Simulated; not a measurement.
Fm50+, 50 electrons, occupied as [Kr] 4d10 4f4. All-electron calculation, non-relativistic Kohn-Sham, LDA (Slater exchange, Perdew-Wang correlation), spin-unpolarised, spherical densities, point nucleus; relativity is left out, which matters for an element this heavy. Program: a radial shooting solver on a logarithmic mesh with Libxc functionals.

Unscreened Slater integrals over Kohn-Sham orbitals (cm^-1).

| integral | value |
|---|---|
| F0(4f,4f) | 747110 |
| F2(4f,4f) | 402980 |
| F4(4f,4f) | 264910 |
| F6(4f,4f) | 194470 |
| F0(4f,4d) | 699190 |
| F2(4f,4d) | 346670 |
| F4(4f,4d) | 224150 |
| G1(4f,4d) | 339080 |
| G3(4f,4d) | 238710 |
| G5(4f,4d) | 176860 |
| F0(4f,4p) | 681890 |
| F2(4f,4p) | 336180 |
| G2(4f,4p) | 242980 |
| G4(4f,4p) | 183290 |
| F0(4f,4s) | 676190 |
| G3(4f,4s) | 201100 |
| F0(4d,4d) | 671890 |
| F2(4d,4d) | 343470 |
| F4(4d,4d) | 234100 |
| F0(4d,4p) | 656770 |
| F2(4d,4p) | 336140 |
| G1(4d,4p) | 405530 |
| G3(4d,4p) | 262970 |
| F0(4d,4s) | 651440 |
| G2(4d,4s) | 307300 |
| F0(4p,4p) | 645070 |
| F2(4p,4p) | 337230 |
| F0(4p,4s) | 640180 |
| G1(4p,4s) | 430390 |
| F0(4s,4s) | 635880 |

Derived for the open shells (J is the average intra-shell exchange parameter used in DFT+U). 4f: F4/F2 = 0.657, F6/F2 = 0.483, J = (286 F2 + 195 F4 + 250 F6)/6435 = 33490 cm^-1.

Run time: the run behind this took 0.09 s of wall time on one thread (processor not recorded).
